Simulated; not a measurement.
Db I, configuration [Rn] 5f14 6d3 7s2.

Calculated with a radial shooting solver on a logarithmic mesh with Libxc functionals: non-relativistic Kohn-Sham, TPSS, spin-polarised, spherical densities, point nucleus; open shells are filled with parallel spins first (spin-orbit coupling, left out, can overturn this in heavy ions); meta-GGA in the generalised Kohn-Sham scheme; relativity is left out, which matters for an element this heavy.

Energy parts (hartree):
| part | energy |
|---|---|
| total | -35129.7372 |
| kinetic | 35123.5724 |
| electron-nucleus | -83352.2899 |
| Hartree | 13639.5719 |
| exchange-correlation | -540.5916 |

Orbitals (lengths in bohr, moments of r in powers of bohr; r(max) is where P^2 peaks):
orbital	occ.	eigenvalue (hartree)	r(max)	<r^4>	<r>	<r^2>
1s up	1	-4859.982	0.009557	1.921e-07	0.01439	0.0002764
1s down	1	-4859.982	0.009557	1.921e-07	0.01439	0.0002764
2s up	1	-865.6028	0.05151	0.00002943	0.05991	0.004202
2s down	1	-865.6002	0.05151	0.00002943	0.05991	0.004202
2p up	3	-841.0198	0.03981	0.00001811	0.05045	0.003075
2p down	3	-841.0179	0.03981	0.00001811	0.05045	0.003075
3s up	1	-227.7452	0.1381	0.0009080	0.1476	0.02481
3s down	1	-227.7447	0.1381	0.0009080	0.1476	0.02481
3p up	3	-215.3923	0.1290	0.0007775	0.1396	0.02249
3p down	3	-215.3918	0.1290	0.0007775	0.1396	0.02249
3d up	5	-192.3872	0.1000	0.0004825	0.1203	0.01681
3d down	5	-192.3857	0.1000	0.0004825	0.1203	0.01681
4s up	1	-61.54370	0.2959	0.01589	0.3077	0.1063
4s down	1	-61.54277	0.2959	0.01589	0.3076	0.1063
4p up	3	-55.56656	0.2916	0.01590	0.3052	0.1053
4p down	3	-55.56538	0.2916	0.01590	0.3052	0.1053
4d up	5	-44.38010	0.2777	0.01543	0.2973	0.1013
4d down	5	-44.37831	0.2777	0.01543	0.2973	0.1013
4f up	7	-28.69382	0.2299	0.01319	0.2769	0.08843
4f down	7	-28.69204	0.2299	0.01319	0.2769	0.08843
5s up	1	-13.88625	0.5884	0.2455	0.6139	0.4204
5s down	1	-13.88312	0.5885	0.2456	0.6140	0.4205
5p up	3	-11.37434	0.6001	0.2837	0.6324	0.4481
5p down	3	-11.37145	0.6002	0.2837	0.6325	0.4482
5d up	5	-6.87158	0.6266	0.4066	0.6799	0.5236
5d down	5	-6.86853	0.6267	0.4057	0.6798	0.5233
5f up	7	-1.35860	0.6962	1.334	0.8490	0.8526
5f down	7	-1.34875	0.6960	1.287	0.8448	0.8423
6s up	1	-1.96164	1.248	6.417	1.375	2.109
6s down	1	-1.91665	1.242	6.213	1.364	2.077
6p up	3	-1.24103	1.351	10.41	1.530	2.632
6p down	3	-1.18580	1.342	10.08	1.517	2.589
6d up	3	-0.22190	1.750	69.75	2.269	6.085
6d down	0	-0.15681	1.743	93.10	2.355	6.705
7s up	1	-0.16624	3.307	444.7	3.862	16.88
7s down	1	-0.13492	3.485	592.4	4.119	19.26

The highest occupied level is 7s down at -3.671 eV. The configuration is held as typed, so some empty levels lie below it. Summed over all electrons, <r^2> = 98.35 bohr^2, which gives a Langevin (diamagnetic) susceptibility term of -77.9 x 10^-6 cm^3/mol. The electron density at the nucleus is 8.394e+05 e/bohr^3. For comparison, the ionisation energy in NIST's Atomic Spectra Database is 6.8 eV (theoretical). In exact Kohn-Sham theory the highest level is minus the ionisation energy, but local and semilocal functionals leave it too shallow, through self-interaction and a potential that decays too fast; potentials with the right tail come closer. Spin moment in Bohr magnetons: 3. The spin density at the nucleus is -0.302 e/bohr^3 (1s 0.003, 2s -0.113, 3s -0.097, 4s 0.044, 5s 0.386, 6s -3.501, 7s 2.975). The density falls to 0.001 e/bohr^3 at r = 5.21 bohr.

Run time: the calculation behind this took 4.5 s of wall time on one thread (processor not recorded).
